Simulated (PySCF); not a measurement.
Estimate the missing entries of this data sheet.

C5H8O2.
InChI=1S/C5H8O2/c1-7-5(6)4-2-3-4/h4H,2-3H2,1H3

Conformer (atom-mapped SMILES and torsion angles): `[CH3:1][O:2][C:3](=[O:4])[CH:5]1[CH2:6][CH2:7]1`: C1–O2–C3–O4 0°, O2–C3–C5–C6 -146°.

| property | level | value |
| --- | --- | --- |
| rotational constants A, B, C | PBE0-D3(BJ)/def2-SVP | 7.309, 1.637, 1.507 GHz |
| dipole moment | wB97X-D/def2-SVPD | ? |
| HOMO energy | wB97X-D/def2-SVPD | -10.04 eV |
| LUMO energy | wB97X-D/def2-SVPD | 2.06 eV |
| lowest singlet excitation | TDDFT wB97X-D/def2-SVPD | 6.09 eV (204 nm, f = 0.000) |
| strongest line among the 10 lowest singlet transitions | TDDFT wB97X-D/def2-SVPD | S2 at 7.99 eV (155 nm, f = 0.303) |
| lowest triplet excitation (Tamm–Dancoff) | TDA wB97X-D/def2-SVPD | ? |
| static isotropic polarisability | wB97X-D/def2-SVPD | 65.3 au |
| vertical ionisation energy | ΔSCF wB97X-D/def2-SVPD | 10.37 eV |
| electronic spatial extent ⟨r²⟩ about the centre of nuclear charge | wB97X-D/def2-SVPD | 843 bohr² |
| 13C chemical shifts (computed TMS as zero) by class | GIAO B97-2/pcSseg-2 | ? |
| 1H chemical shifts (computed TMS as zero) by class | GIAO B97-2/pcSseg-2 | 3.54 (3 H), 1.55 (1 H), 1.05 (2 H), 0.75 (2 H) ppm |
| isotropic shieldings of nuclei other than C and H, by class | GIAO B97-2/pcSseg-2 | -45 (1 O), 143 (1 O) ppm |
| largest of the computed one-bond spin–spin couplings (means over like bonds) | B3LYP/pcJ-1, spin–dipole term left out | 13C–1H +175.2, 13C–1H +175.1 (×2), 13C–1H +171.0 (×2), 13C–1H +151.7 (×3), 13C–13C +81.3, 17O–13C +34.7, 17O–13C +29.1, 17O–13C +20.9 Hz |
| core binding energies | ΔSCF SCAN, pcX-2 on the ionised atom, pcseg-1 elsewhere, spin-free X2C | ? |

The electronic properties come from PySCF, for the isolated species, density fitting. The structure is a single PBE0-D3(BJ)/def2-SVP conformer in the gas phase; no vibrational or solvent corrections. NMR classes are plain means over equivalent atoms (diastereotopic ones count apart unless rotation or inversion swaps them), as if these changed places fast; in this geometry the members of some classes differ.

(1) Give the 13C chemical shifts (computed TMS as zero) by class.

(2) What is the dipole moment?

(3) What are the core binding energies?

(4) The lowest triplet excitation (Tamm–Dancoff)?

## Answers

(1) 181.6 (1 C), 53.6 (1 C), 14.4 (1 C), 11.2 (2 C) ppm.

(2) 1.73 D.

(3) C1s 290.9 (×2), C1s 291.1, C1s 292.5, C1s 294.3, O1s 537.4, O1s 539.3 eV.

(4) 5.65 eV.

The ΔSCF ionisation energy exceeds −ε(HOMO) by 0.33 eV with wB97X-D. No computed singlet falls in the visible range (750 to 380 nm, 1.65 to 3.26 eV); S1 lies 2.83 eV above its blue end. The dipole equals about 5.8 × 10⁻³⁰ C·m (1 D = 3.33564 × 10⁻³⁰ C·m). The 10 singlets span 6.09 to 9.25 eV, and their oscillator strengths add up to 0.53. The rotational constants make it an asymmetric top with κ = (2B − A − C)/(A − C) = -0.96, nearer the prolate limit (−1). The vertical singlet–triplet gap S1 − T1 is 0.44 eV (TDDFT singlet less Tamm–Dancoff triplet; S1: HOMO→LUMO, weight 0.95; T1: HOMO→LUMO, weight 0.94).

Time and hardware: 5 timed runs behind this (inputs of 15 atoms) took 46 s to 4.1 min of wall time each (median 65 s), on one thread (processor not recorded). For example: B3LYP/pcJ-1 indirect spin-spin coupling, 46 s; B97-2/pcSseg-2 NMR shielding, 65 s; PBE0-D3(BJ)/def2-SVP geometry optimisation, 69 s; TDDFT wB97X-D/def2-SVPD, 4.1 min. This isn't a like-for-like benchmark.
